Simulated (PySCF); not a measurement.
## How methods differ on the excitation energy of At²⁺

At²⁺ [Xe] 4f14 5d10 6s2 6p3 (4S) → At²⁺ [Xe] 4f14 5d10 6s2 6p2 6d1 (high-spin determinant), as a difference of total energies. Calculation: PySCF 2.14, in x2c-TZVPPall with one added diffuse shell each of s, p, d, f type (12s8p7d4f, 99 functions); the spin-free X2C one-electron Hamiltonian (Gaussian nucleus). Correlated levels: valence: [Xe] 4f14 5d10 frozen. The calculations carry no spin-orbit coupling.

| method | excitation energy (eV) |
| --- | --- |
| UHF | 14.370 |
| MP2 (valence) | 14.202 |
| SCS-MP2 (valence) | 14.207 |
| CCSD (valence) | 14.201 |
| CCSD(T) (valence) | 13.711 |

Q: How much does correlation contribute at CCSD(T) (valence)?

A: 13.711 − (14.370) = -0.659 eV, measured against UHF.

Spin-orbit coupling is strong in these open shells (close to jj coupling). The scalar numbers leave it out and a first-order estimate fails, so it can dominate the gap to the real levels.

The promoted electron is Rydberg-like, and one or two diffuse shells describe it only roughly, which tends to raise the upper state.

The coupled-cluster amplitudes are large for the upper state (T1 above 0.03 or a double amplitude above 0.15), so a single reference is strained.

One determinant can mix LS terms or lose the atom's symmetry, so its energy needn't be that of a pure term.
